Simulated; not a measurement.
Energy difference R1 → P1, each structure at its B3LYP-D3(BJ)/def2-TZVP stationary point, reached from a drawn start; harmonic modes at that level show minima.
R1, H6INSi (SMILES N.[SiH3]I) (charge 0, multiplicity 1):
```xyz
9

Si     0.629     0.674     0.592
I      2.078     2.229     1.957
H      1.586     0.122    -0.378
H     -0.380     1.590     0.038
H      0.138    -0.271     1.607
N     -0.856    -0.917    -0.806
H     -0.861    -0.648    -1.783
H     -0.520    -1.873    -0.750
H     -1.815    -0.907    -0.476
```
P1, H6INSi (SMILES I.N[SiH3]) (charge 0, multiplicity 1):
```xyz
9

Si     1.03477     0.49872     0.31298
I     -3.24690    -0.08043     0.62481
H      2.46507     0.42905    -0.07620
H      0.54248     1.87293     0.09047
H      0.90174     0.09978     1.72842
N     -0.00125    -0.56732    -0.61371
H     -0.11644    -0.36554    -1.59862
H      0.12625    -1.56374    -0.49151
H     -1.70560    -0.32354     0.02334
```

P less R. No zero-point or thermal terms; no spin–orbit coupling. One arrangement of each flexible species, with no search for the lowest. No counterpoise correction.

Cores are frozen in the correlated methods. In cc and def2 sets filled d and f shells under p-block atoms count as core. CBS: X⁻³ extrapolation of the correlation energy, Hartree–Fock from the larger set.

Programs: an electronic-structure code with Gaussian orbitals. No computed number here is a measurement. Elements past Kr take the def2 small-core potentials, without spin–orbit coupling.

**Question.** Estimate the reaction energy that CCSD(T)/CBS(def2-TZVPPD, def2-QZVPPD) returns for this input.

**Answer.** 49 kJ/mol

**Question.** What is the computed reaction energy (revPBE/def2-TZVPPD)?

**Answer.** 48 kJ/mol

**Question.** Give the reaction energy at the level MP2/def2-SVPD.

**Answer.** 47 kJ/mol
